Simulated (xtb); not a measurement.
C3H9O2Si, charge -1, singlet, at a GFN2-xTB geometry (a state made from the parent by changing its charge); xtb with GFN0-xTB with ALPB(dmf).

xtb was given this input:
```
$ xtb mol.xyz --gfn 0 --chrg -1 --alpb dmf --json

# file mol.xyz
15

C      2.25448555     0.05120584    -0.17381377
O      1.07759142    -0.59164621    -0.46347179
Si    -0.35498896     0.03193566     0.22413356
C     -0.94097293     1.34483251    -1.06799139
C     -1.51329180    -1.45706117    -0.10439502
O     -0.21804898     0.54407629     1.67102667
H      2.28590263     0.36571020     0.87544644
H      3.09944404    -0.62348737    -0.37033015
H      2.38479441     0.95363432    -0.79310480
H     -1.95318039     1.67516891    -0.84418045
H     -0.93425768     0.97435378    -2.09129606
H     -0.30174571     2.22585811    -1.03406564
H     -1.30463526    -2.26700491     0.58903886
H     -2.54351852    -1.14882038     0.05949363
H     -1.44062231    -1.85581587    -1.11210942
```

It wrote (shortened):

```
   ID    Z sym.   atoms
    1    6 C      1, 4, 5
    2    8 O      2, 6
    3   14 Si     3
    4    1 H      7-15

           -------------------------------------------------
          |                Calculation Setup                |
           -------------------------------------------------

           -------------------------------------------------
          |                 G F N 0 - x T B                 |
           -------------------------------------------------

      * Solvation model:               ALPB
        Solvent                        dmf
        Parameter file                 internal GFN-FF/ALPB
        Dielectric constant                3.7000E+01
        Reference state                gsolv [1 M gas/solution]
        Free energy shift                  5.2364E-03 Eh       3.2859E+00 kcal/mol
        Temperature                        2.9815E+02 K
        Density                            9.5000E-01 kg/L
        Solvent mass                       7.3100E+01 g/mol
        Interaction kernel             P16
        Born radius scaling (c1)           2.0907E+00
        Born radii integrator          GBOBC
        Born offset                        0.0000E+00 a0       0.0000E+00 AA
        H-bond correction              true
        Ion screening                  false
        Surface tension                    1.0000E-05 Eh       1.5569E+01 dyn/cm
        Grid points                               230 per atom

          ...................................................
          :                      SETUP                      :
          :.................................................:
          :  # basis functions                  48          :
          :  # atomic orbitals                  47          :
          :  # shells                           31          :
          :  # electrons                        38          :
          :  electronic temp.          300.0000000     K    :
          :  accuracy                    1.0000000          :
          :  -> integral cutoff          0.2500000E+02      :
          :  -> integral neglect         0.1000000E-07      :
          ...................................................

         :::::::::::::::::::::::::::::::::::::::::::::::::::::
         ::                     SUMMARY                     ::
         :::::::::::::::::::::::::::::::::::::::::::::::::::::
         :: total energy             -21.225813772287 Eh    ::
[...]
     8   1 H        0.923     0.005     2.979     2.699
     9   1 H        0.923    -0.003     3.112     2.759
    10   1 H        0.925     0.163     1.304     1.786
    11   1 H        0.925     0.171     1.255     1.752
    12   1 H        0.925     0.171     1.256     1.752
    13   1 H        0.925     0.181     1.200     1.713
    14   1 H        0.925     0.162     1.312     1.792
    15   1 H        0.925     0.179     1.211     1.721

 Mol. C6AA /au·bohr⁶  :       2721.608446
 Mol. C8AA /au·bohr⁸  :      80177.440876
 Mol. α(0) /au        :         81.636347

Wiberg/Mayer (AO) data.
largest (>0.10) Wiberg bond orders for each atom

 ---------------------------------------------------------------------------
     #   Z sym  total        # sym  WBO       # sym  WBO       # sym  WBO
 ---------------------------------------------------------------------------
     1   6 C    3.953 --     2 O    1.010     9 H    0.976     8 H    0.976
                             7 H    0.970
     2   8 O    2.067 --     1 C    1.010     3 Si   0.925
     3  14 Si   4.397 --     6 O    1.501     2 O    0.925     5 C    0.922
                             4 C    0.911
     4   6 C    3.879 --    11 H    0.969    10 H    0.966    12 H    0.965
                             3 Si   0.911
     5   6 C    3.885 --    15 H    0.968    13 H    0.964    14 H    0.964
                             3 Si   0.922
     6   8 O    1.600 --     3 Si   1.501
     7   1 H    0.997 --     1 C    0.970
     8   1 H    1.005 --     1 C    0.976
     9   1 H    0.996 --     1 C    0.976
    10   1 H    0.985 --     4 C    0.966
    11   1 H    0.986 --     4 C    0.969
    12   1 H    0.986 --     4 C    0.965
    13   1 H    0.986 --     5 C    0.964
    14   1 H    0.984 --     5 C    0.964
    15   1 H    0.984 --     5 C    0.968
 ---------------------------------------------------------------------------

Topologies differ in total number of bonds
Writing topology from bond orders to xtbtopo.mol

 dipole moment from electron density (au)
     X       Y       Z
   0.3406  -0.4161  -2.1741  total (Debye):    5.692

           -------------------------------------------------
          | TOTAL ENERGY              -21.225813772287 Eh   |
          | GRADIENT NORM               0.064574373639 Eh/α |
          | HOMO-LUMO GAP               6.121399165707 eV   |
           -------------------------------------------------

normal termination of xtb
```
